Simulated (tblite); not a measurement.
Question: What does the GFN2-xTB structure of `CCC(C)(C)n1cnnc1` look like in three dimensions?

Answer: 
```
atom  x, y, z in Å
C1     1.9652    1.0755    0.0426
C2     1.2410    0.0403   -0.8117
C3    -0.0002   -0.5756   -0.1349
C4     0.3871   -1.3321    1.1353
C5    -0.6917   -1.5428   -1.1052
N6    -0.9392    0.4882    0.1889
C7    -1.4924    0.8460    1.3807
N8    -2.2939    1.8568    1.2331
N9    -2.2917    2.1945   -0.0657
C10   -1.4893    1.3819   -0.6814
H11    1.2806    1.8531    0.3749
H12    2.7525    1.5468   -0.5403
H13    2.4231    0.6183    0.9159
H14    0.9318    0.5097   -1.7480
H15    1.9277   -0.7698   -1.0633
H16    1.1347   -2.0830    0.8926
H17    0.8029   -0.6634    1.8837
H18   -0.4792   -1.8365    1.5579
H19   -0.9490   -1.0446   -2.0369
H20   -1.6057   -1.9322   -0.6608
H21   -0.0331   -2.3775   -1.3308
H22   -1.3003    0.3642    2.3151
H23   -1.2855    1.4090   -1.7316
```

Orientation and origin are arbitrary. Atoms count from 1 in this order. The 5 C–N bonds span 1.297 Å (N9–C10, aromatic) to 1.455 Å (C3–N6, drawn single), a spread of 0.158 Å. N6 (pyrrole-type nitrogen) is planar (angles 130.5°, 126.7° and 102.9°, sum 360.0°, 0.00 Å off the plane of its three neighbours). Of the pairs four or more bonds apart, C4···H22 is among the closest relative to their van der Waals radii: 2.67 Å, 92 % of the sum of Bondi's values. N8 (pyridine-type nitrogen) is bent (angle 107.8°).

Bonds between heavy atoms (Å): C1–C2 1.525, C2–C3 1.542, C3–C4 1.528, C3–C5 1.535, C3–N6 1.455, N6–C7 1.362, C7–N8 1.298, N8–N9 1.342, N9–C10 1.297, N6–C10 1.363.

Structure optimised with GFN2-xTB, isolated species.

Point group: C1 (no symmetry element, even within 0.4 Å). Its GFN2-xTB frequencies are all real (lowest 38 cm⁻¹). The numbers are those of one conformer (C1–C2–C3–C4 -62°, C2–C3–N6–C7 -123°).

The numbers are calculated, not measured.
